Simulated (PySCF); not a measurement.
Here is a job for PySCF, on a molecule whose bond between Si1 and H7 is stretched almost to breaking.
```python
from pyscf import gto, scf, mcscf, mrpt
import numpy

mol = gto.Mole()
mol.atom = '''
    Si   -2.46401928    0.06592977    1.16770214
    N    -0.90218582    0.75933566    0.78691119
    Si    0.37890062    0.08368695   -0.13423932
    Cl    0.98502239   -1.64711073    0.69356294
    Cl    1.88202365    1.42547464   -0.14478173
    Cl   -0.23301504   -0.29757231   -2.01414339
    H    -1.93054392   -2.95264045    2.87329209
    H    -3.18718147   -0.16609902   -0.08204170
    H    -3.09614201    1.08413367    2.00190447
    H    -0.74650383    1.69033210    1.13607145
'''
mol.basis = 'sto-3g'
mol.verbose = 4
mol.build()

mf = scf.RHF(mol)
mf.kernel()
mc = mcscf.CASSCF(mf, 5, 4)
mc.fix_spin_(ss=0.0)
mc.kernel()
occ = numpy.linalg.eigvalsh(mc.fcisolver.make_rdm1(mc.ci, mc.ncas, mc.nelecas))[::-1]
ss = mc.fcisolver.spin_square(mc.ci, mc.ncas, mc.nelecas)[0]
print('natural occupations', occ.round(4), ' <S^2>', round(ss, 4))
e2 = mrpt.NEVPT(mc).kernel()
print('E(NEVPT2) = %.10f' % (mc.e_tot + e2))
```

Task: What does this run give for the SCF-reference Mulliken (on the basis functions themselves) charges in atom order, number of basis functions, NEVPT2 correction, SCF-reference dipole moment, total energy?

Result: 
```json
{
  "SCF-reference Mulliken (on the basis functions themselves) charges in atom order": "Si1 0.74, N2 -0.70, Si3 1.19, Cl4 -0.33, Cl5 -0.33, Cl6 -0.34, H7 -0.14, H8 -0.13, H9 -0.14, H10 0.18",
  "number_of_basis_functions": "54",
  "NEVPT2 correction": "-0.1198 Eh",
  "SCF-reference dipole moment": "3.74 D",
  "total_energy": "-1991.189161 Ha"
}
```

The charges and the dipole moment come from the closed-shell RHF reference, which describes a nearly broken bond poorly. They belong to this stretched geometry and don't carry over to the relaxed molecule.

Task: Roughly what does it cost on one core?

Result: very roughly 10 core-seconds.
